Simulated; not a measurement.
Consider the formal exchange of groups at the Si–Cl bond: `Cl[C@H]1C[Si@@H]1Cl` + `C/C=N/C` → `C[Si@H]1C[C@H]1Cl` + `C/N=C/Cl`.

Gas-phase electronic energies from the program, PBE0-D4/def2-TZVP geometries. CCSD(T)/CBS adds triple-zeta CCSD(T) − MP2 to the extrapolated MP2 energy (def2 sets, frozen cores). Double bonds are as drawn, so ΔE can hold a change between cis and trans. Functionals use def2-TZVPP.

`Cl[C@H]1C[Si@@H]1Cl`:

Cartesian coordinates in Å:
```
Cl -0.238 2.078 1.230
C 0.409 0.557 0.625
C -0.580 -0.631 0.505
Si 0.107 -0.036 -1.089
Cl 1.553 -1.095 -2.058
H 1.346 0.318 1.117
H -0.261 -1.555 0.978
H -1.618 -0.387 0.711
H -0.719 0.750 -2.019
```

`C/C=N/C`:

Z-matrix (Å, degrees):
```
C
C 1 1.488
H 1 1.095 2 110.4
H 1 1.095 2 110.4 3 117.8
H 1 1.089 2 110.4 3 -121.1
N 2 1.259 1 122.5 3 121.5
H 2 1.103 1 116.5 3 -58.4
C 6 1.438 2 118.1 1 180.0
H 8 1.100 6 113.7 2 0.2
H 8 1.094 6 109.3 2 -121.6
H 8 1.093 6 109.3 2 122.0
```

`C[Si@H]1C[C@H]1Cl`:

```xyz
12

C    -1.846    0.162    0.002
Si   -0.116    0.504   -0.573
C     1.283    0.434    0.638
C     1.198   -0.776   -0.308
Cl    0.839   -2.339    0.430
H    -2.456   -0.228   -0.817
H    -2.324    1.066    0.385
H    -1.822   -0.586    0.797
H     0.021    1.372   -1.765
H     1.026    0.222    1.671
H     2.176    1.045    0.547
H     2.020   -0.877   -1.007
```

`C/N=C/Cl`:

Cartesian coordinates in Å:
```
C -0.753 -0.264 -0.746
N 0.056 0.723 -0.077
C 0.830 0.331 0.815
Cl 1.845 1.428 1.682
H -0.593 -1.290 -0.388
H -1.806 -0.002 -0.617
H -0.543 -0.224 -1.818
H 0.964 -0.701 1.150
```

```tsv
level	ΔE (kJ/mol)
r2SCAN	104.0
CCSD/def2-TZVPP	110.9
```

(1) What does CCSD(T)/CBS give? (Estimate.)

Largest T1 diagnostic among the species: 0.011.

Results:

(1) The program gave: +109.6 kJ/mol. The listed levels differ from it by -5.6, 1.3 kJ/mol.

In def2-TZVPP, CCSD(T) changes the Hartree–Fock value by −16.0 kJ/mol (the triples alone add −3.2 kJ/mol) and MP2 changes it by −14.9 kJ/mol. From PBE to PBE0 (25 % exact exchange), in def2-TZVPP and without D4, ΔE moves by +6.6 kJ/mol.

CCSD(T)/CBS has its own doubt, a few kJ/mol and more with outer-core shells, so smaller differences from it don't rank the levels.

Wall-clock times of runs on species here (8 to 12 atoms): PBE0-D4/def2-TZVPP single point (4 runs), 2 to 3.8 s each; PBE0-D4/def2-TZVP relaxation (4 runs), 18 to 52 s each; CCSD(T)/def2-TZVPP single point (4 runs), 41 s to 3.3 min each; PBE0-D4/def2-TZVP vibrational analysis (3 runs), 77 s to 2.5 min each. They ran on 2 to 4 threads of various AMD EPYC and Arm Neoverse processors. The hosts were shared, and the program was a development build.
